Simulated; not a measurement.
Reaction (cleavage of the Si–Si bond): `CS[SiH2][SiH2]S` + `[SiH3]S` → `[SiH3]S[SiH2]S` + `CS[SiH3]`

Calculated with an electronic-structure code (gas phase, PBE0-D4/def2-TZVP geometries, no zero-point term in ΔE). CBS: MP2 limit from def2 TZ/QZ plus the TZ coupled-cluster correction, frozen cores. DFT in def2-TZVPP. One conformer a species, not always the lowest.

```
         level  ΔE (kJ/mol)
     r2SCAN-D4        -57.0
          PBE0        -53.7
 HF/def2-TZVPP        -74.6
MP2/def2-QZVPP        -68.4
```

Task: What does CCSD(T)/CBS give? (An estimate is asked.)

Result: The calculation gave: -60.4 kJ/mol. The listed levels differ from it by 3.4, 6.7, -14.2, -8.0 kJ/mol.

Largest T1 diagnostic among the species: 0.012.

From PBE to PBE0 (25 % exact exchange), in def2-TZVPP and without D4, ΔE moves by −5.0 kJ/mol. In def2-TZVPP, CCSD(T) changes the Hartree–Fock value by +15.5 kJ/mol (the triples alone add +1.6 kJ/mol) and MP2 changes it by +7.3 kJ/mol.

CCSD(T)/CBS has its own doubt, a few kJ/mol and more with outer-core shells, so smaller differences from it don't rank the levels.

Wall times of runs on species here (6 to 13 atoms): PBE0-D4/def2-TZVPP single point (4 runs), 1.2 to 10 s each; PBE0-D4/def2-TZVP vibrational analysis (2 runs), 28 to 39 s each. They ran on 2 to 4 threads of various Arm Neoverse and Intel Xeon processors (where recorded). Some hosts were shared, so the times are rough. The program was a development build.
